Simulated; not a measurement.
Input file for C₃H₃CuO₂ (`C1=C[O][Cu-][O+]=C1`):

```yaml
crystal:
  periodic: [false, false, false]
  atoms:
    - {symbol: C, position_ang: [0.547187, 0.219901, 0.404386]}
    - {symbol: C, position_ang: [0.615975, -1.126858, 0.020971]}
    - {symbol: O, position_ang: [-0.176954, -1.808260, -0.689136]}
    - {symbol: Cu, position_ang: [-1.630887, -0.692236, -1.242499]}
    - {symbol: O, position_ang: [-1.476512, 1.097314, -0.579686]}
    - {symbol: C, position_ang: [-0.420372, 1.190271, 0.108228]}
    - {symbol: H, position_ang: [1.366979, 0.563214, 1.024245]}
    - {symbol: H, position_ang: [1.494112, -1.673260, 0.395517]}
    - {symbol: H, position_ang: [-0.231026, 2.183713, 0.540877]}
basis:
  gaussian: {orbitals: def2-TZVPP}
correlation: {method: ccsd_t, frozen_orbitals: {C: 1, Cu: 9, H: 0, O: 1}}
output: {orbitals: {seedname: orbitals}}
```

```sh
$ dft run in.yaml --threads 4 --pin off --events-out ev --progress --plain --max-ram 11315MiB
```

The program prints (abridged):

```
Functional definition: HF
1679 factors; integrals over basis functions are off by at most 7.2e-4 eV
mean field evaluation 1: about -51806.3267 eV, gradient 7.6e1 eV
mean field evaluation 2: about -51806.6807 eV, gradient 7.6e1 eV
mean field evaluation 4: about -51813.7254 eV, gradient 1.0e1 eV
mean field evaluation 8: about -51813.9567 eV, gradient 1.1e0 eV
mean field evaluation 16: about -51813.9612 eV, gradient 2.8e-6 eV
mean field -51813.96118673 eV, -1904.1279528479 hartree, gradient 2.8e-6 eV, S^2 0.000000; 1 other end points of the search recorded, 0 dependent functions left out
14 core orbitals not correlated: weight in the atoms' cores, before any rotation towards them, 1.000 or more for the frozen orbitals, at most 0.000 for the correlated occupied ones
reference -51813.96118673 eV, -1904.1279528479 hartree; 19, 19 occupied and 228, 228 virtual orbitals, 1679 factors
second order -39.25338164 eV of doubles, -0.00000000 eV of singles
cycle   1  -35.91285332 eV  change     3.3e0 eV  update   2.3e-1
cycle   2  -37.33215270 eV  change    -1.4e0 eV  update   1.3e-1
cycle   3  -37.67317650 eV  change   -3.4e-1 eV  update   5.2e-2
cycle   4  -37.72455229 eV  change   -5.1e-2 eV  update   2.5e-2
cycle   5  -37.68056038 eV  change    4.4e-2 eV  update   1.3e-2
cycle   6  -37.66826577 eV  change    1.2e-2 eV  update   7.0e-3
cycle   7  -37.67823429 eV  change   -1.0e-2 eV  update   4.3e-3
cycle   8  -37.67776420 eV  change    4.7e-4 eV  update   2.2e-3
cycle   9  -37.67639737 eV  change    1.4e-3 eV  update   9.9e-4
cycle  10  -37.67845977 eV  change   -2.1e-3 eV  update   6.7e-4
cycle  11  -37.67813366 eV  change    3.3e-4 eV  update   3.5e-4
cycle  12  -37.67725334 eV  change    8.8e-4 eV  update   2.0e-4
cycle  13  -37.67750666 eV  change   -2.5e-4 eV  update   9.7e-5
cycle  14  -37.67742076 eV  change    8.6e-5 eV  update   5.2e-5
cycle  15  -37.67743203 eV  change   -1.1e-5 eV  update   1.8e-5
perturbative correction -1.77840318 eV, -0.0653551115 hartree
Total energy: -51853.41702195 eV, -1905.5779280481 hartree
```

It took 6.7 min on 4 threads of an Arm Neoverse V1 on a shared host, with 6.5 GiB of host memory at the peak.

MP2 recovers 99.5 % of the CCSD(T) correlation energy and the triples give 4.5 %; T1 = 0.0254.
